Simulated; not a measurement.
Input (RPA@PBE/def2-QZVPP):
A basis named .json is the Basis Set Exchange file of that set.

Input:
```yaml
crystal:
  periodic: [false, false, false]
  atoms:
    - {symbol: Si, position_ang: [-1.57618248, -0.02765166, 0.53235007]}
    - {symbol: Ge, position_ang: [0.64526017, 0.05102917, -0.21223446]}
    - {symbol: H, position_ang: [-1.72713899, -1.41593366, -0.07183293]}
    - {symbol: H, position_ang: [1.60070679, -1.13683560, -0.49696948]}
    - {symbol: H, position_ang: [1.54466141, 1.30695885, -0.09259570]}
basis:
  gaussian:
    orbitals: def2-QZVPP.json
hamiltonian:
  xc: pbe
magnetization: {spin_polarized: true, initial_magnetization: 1}
correlation: {method: rpa, electrons: outside_noble_gas}
```

Output:

```
Functional definition: PBE
integrals: 0.70 GiB planned
1536 factors; integrals over basis functions are off by at most 9.9e-4 eV
mean field: 1.35 GiB planned
mean field evaluation 1: about -64429.9423 eV, gradient 1.9e1 eV
mean field evaluation 2: about -64429.9360 eV, gradient 1.9e1 eV
mean field evaluation 4: about -64430.9629 eV, gradient 7.3e0 eV
mean field evaluation 8: about -64431.3814 eV, gradient 5.0e-1 eV
mean field evaluation 16: about -64431.3836 eV, gradient 4.3e-3 eV
mean field evaluation 32: about -64431.3698 eV, gradient 4.2e-1 eV
mean field -64431.38360004 eV, -2367.8096741410 hartree, gradient 8.6e-6 eV, S^2 0.763439; 4 other end points of the search recorded, 0 dependent functions left out
19 core orbitals not correlated
reference -64381.34455111 eV, -2365.9707730106 hartree; 6, 5 occupied and 224, 225 virtual orbitals, 1536 factors
Total energy: -64394.10513500 eV, -2366.4397158191 hartree
```

It need not be the lowest isomer of its formula.
